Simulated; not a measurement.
A set of 12 reactions (group exchange), with CCSD(T)/CBS values in kJ/mol:

```tsv
reaction	ΔE
`[CH3][Al]([CH3])[SeH]` + `[F][InH][F]` → `[F][In]([F])[SeH]` + `[CH3][AlH][CH3]`	35.9
`S[PH][GaH2]` + `BN` → `NBPS` + `[GaH3]`	66.2
`[SiH3]O[CH2][AlH][Cl]` + `[SiH3][SiH3]` → `[SiH3][SiH2][SiH3]` + `O[CH2][AlH][Cl]`	88.9
`CBC=S` + `C[SeH]` → `CBC[SeH]` + `C=S`	-10.0
`CC[SiH]([AlH2])S` + `C=CC(=C)O` → `O[SiH]([AlH2])S` + `C=CC(=C)CC`	-119.9
`[Cu][I]` + `Fc1ccccc1` → `[Cu][c]1ccccc1` + `FI`	285.2
`BC(C)=S` + `CCC(C)CO` → `CBC(C)=S` + `CCCCO`	-35.9
`[F][GaH][I]` + SiH₄ → `[F][GaH][SiH3]` + HI	115.0
`O[SiH2][SiH2][SeH]` + CH₄ → `C[SiH2][SiH2][SeH]` + H₂O	85.6
`[SiH3][SiH2][SnH3]` + `CC` → `CC[SiH2][SnH3]` + SiH₄	18.0
`O=C(O)O[SiH2][SiH3]` + `OBF` → `OB(F)[SiH2][SiH3]` + `O=C(O)O`	98.9
`C=C(O)[SiH2]C=O` + `OBCl` → `O=C[SiH2]BO` + `C=C(O)Cl`	154.3
```

Gas-phase electronic energies from the program, PBE0-D4/def2-TZVP geometries. CCSD(T)/CBS adds triple-zeta CCSD(T) − MP2 to the extrapolated MP2 energy (def2 sets, frozen cores). This one scheme is used for every species. DFT in def2-TZVPP. B3LYP here is the variant with VWN-RPA as its local correlation; programs differ in this. def2 core potentials past Kr. For Ga, I, In, Se, Sn outer-core shells are correlated without core-valence functions, which leaves a few kJ/mol of doubt a bond. Scalar relativity is left out up to krypton. Each species was taken in one conformer, which may not be the lowest. Close contacts that the SMILES don't draw, and that count in the energies: Ga···S 2.53 Å in `S[PH][GaH2]`; Se···B 2.35 Å in `CBC[SeH]`; S···Al 2.51 Å in `CC[SiH]([AlH2])S`.

Give the mean, mean absolute and largest difference (level minus CCSD(T)/CBS, kJ/mol) for: PBE-D4, r2SCAN-D4, PBE0-D4, B3LYP-D4, B2PLYP, PBE, PBE0, B3LYP, HF/def2-TZVPP, CCSD/def2-TZVPP, CCSD(T)/def2-TZVPP, HF/def2-QZVPP, MP2/CBS(def2), CCSD/CBS(def2). (An estimate is asked.)

The program gave:
```
             level  mean  mean absolute  largest
            PBE-D4  -6.1           13.3    -36.4
         r2SCAN-D4   0.8            6.0     12.7
           PBE0-D4  -1.3            8.4    -17.0
          B3LYP-D4  -1.4            5.7    -17.2
            B2PLYP   0.3            4.3    -10.2
               PBE  -5.9           13.9    -32.1
              PBE0  -1.1            9.4    -19.7
             B3LYP  -1.0            7.6     12.8
     HF/def2-TZVPP  12.2           19.8     95.2
   CCSD/def2-TZVPP   1.4            3.3     16.9
CCSD(T)/def2-TZVPP  -0.1            1.6     -3.1
     HF/def2-QZVPP  11.6           19.7     87.6
     MP2/CBS(def2)   1.7            4.5     11.8
    CCSD/CBS(def2)   1.5            2.7     17.4
```

The largest T1 diagnostic in the set is 0.026, for `[Cu][c]1ccccc1` (customary mark 0.02).

CCSD(T)/CBS is a level of theory with its own doubt, and the functionals carry their triple-zeta basis error, so these figures describe this set and don't rank the functionals.

Wall times of runs on species here (2 to 18 atoms): PBE-D4/def2-TZVPP single point (47 runs), 0.25 to 11 s each on 2 to 4 threads, plus one NVIDIA H100 GPU for 5 of the runs; r2SCAN-D4/def2-TZVPP single point (47 runs), 0.45 to 13 s each on 2 to 4 threads, plus one NVIDIA H100 GPU for 5 of the runs; CCSD(T)/def2-QZVPP single point (12 runs), 1.4 s to 4.8 min each on 2 threads, plus one NVIDIA H100 GPU for one of the runs; PBE0-D4/def2-TZVP vibrational analysis (36 runs), 0.8 s to 4.7 min each on 2 to 4 threads, plus one NVIDIA H100 GPU for 2 of the runs. They ran on various AMD EPYC, Arm Neoverse and Intel Xeon processors (where recorded). Some hosts and some GPUs were shared with other jobs. The program was a development build.
